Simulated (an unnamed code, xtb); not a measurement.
One start, two levels: C4H5Si (intended: SMILES [C]1=CC=C[SiH2]1), all coordinates scaled by 1.25.

```xyz
10

C      1.4524     0.1678    -1.2336
C      1.3841    -1.1962    -0.3045
C     -0.0482    -1.2624     0.8452
C     -1.0860     0.0484     0.8053
Si    -0.3311     1.6315    -0.7899
H      2.2686    -2.2148    -0.3251
H     -0.2026    -2.3389     1.6536
H     -2.1747     0.1208     1.5959
H     -1.4683     1.8360    -2.2033
H      0.2056     3.2077    -0.0437
```
Charge 0, spin multiplicity 2.

With GFN2-xTB as run in xtb the first stationary point (minimum) lies 257.6 kcal/mol below the start; the intended bonds are there; point group Cs.

What does PBE0/def2-TZVP, unrestricted as run in the unnamed code give from the same start?

The same connectivity: the first stationary point (minimum) lies 255.4 kcal/mol below the start; the intended bonds are there; point group Cs.
Bonds (Å): C1–C2 1.325, C1–Si5 1.860, C2–C3 1.490, C2–H6 1.087, C3–C4 1.344, C3–H7 1.088, C4–Si5 1.871, C4–H8 1.083, Si5–H9 1.485, Si5–H10 1.485; angles (°): C2–C1–Si5 110.7, C1–C2–C3 113.7, C1–C2–H6 125.9, C3–C2–H6 120.4, C2–C3–C4 117.7, C2–C3–H7 118.9, C4–C3–H7 123.4, C3–C4–Si5 107.5, C3–C4–H8 122.1, Si5–C4–H8 130.4, C1–Si5–C4 90.4, C1–Si5–H9 113.4, C1–Si5–H10 113.4, C4–Si5–H9 114.6 (the first ones only). GFN2-xTB: This xTB method has no spin polarisation; the multiplicity only sets the occupations.
PBE0: <S²> = 0.78. Bonds are judged by distance (1.2 times the sum of covalent radii, 1.32 for bridging hydrogen, 1.5 where pieces are held stiffly; atoms across a flat four-ring of two O, N, S or halogen bridges, and doubly bridged s-block atoms, are not joined).
